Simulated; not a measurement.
Ta30+, configuration [Ar] 3d10 4s2 4p5.5 4d7 4f0.5 (fractional occupations, a model configuration). All-electron calculation, Dirac Kohn-Sham, PBEsol, spin-unpolarised, spherical densities, finite nucleus; open shells fill j = l - 1/2 first; Fermi nuclear charge, rms radius 5.3507 fm. Program: a radial shooting solver on a logarithmic mesh with Libxc functionals.

Normalised radial functions P(r) = r R(r) (large component), r in bohr:

```
   r/bohr * 4s1/2, o 4d3/2, + 4f7/2 (the largest magnitude, 1.66, reaches the edge; | marks zero, & curves that meet)
0.0009966                             &  *
 0.001429                             &  *
 0.002064                             &   *
 0.002958                             &     *
 0.004274                             &      *
 0.006127                             &       *
 0.008852                             &       *
  0.01279                             &      *
  0.01833                             +o *
  0.02649                          *  + o
  0.03796                   *         +   o
  0.05485                 *           |+      o
  0.07862                        *    | +           o
   0.1136                             |    +     *     o
   0.1641                             |           &     *
   0.2352                        o    |*                  +
   0.3399    *o                       |                         +
   0.4872  *o                         |                      +
   0.7039                o  *         |           +
    1.009                           o*|  +
    1.458                             &
```

4s1/2: eigenvalue -1533.8 eV, 3 radial nodes at r = 0.0223, 0.0896, 0.238 bohr, <r> = 0.427 bohr, 90 % of the charge inside 0.606 bohr. 4d3/2: eigenvalue -1203.5 eV, 1 radial node at r = 0.216 bohr, <r> = 0.444 bohr, 90 % of the charge inside 0.649 bohr. 4f7/2 (empty): eigenvalue -994.36 eV, 0 radial nodes, <r> = 0.429 bohr, 90 % of the charge inside 0.642 bohr.

Cost: the calculation behind this took 0.15 s of wall time on one thread (processor not recorded).
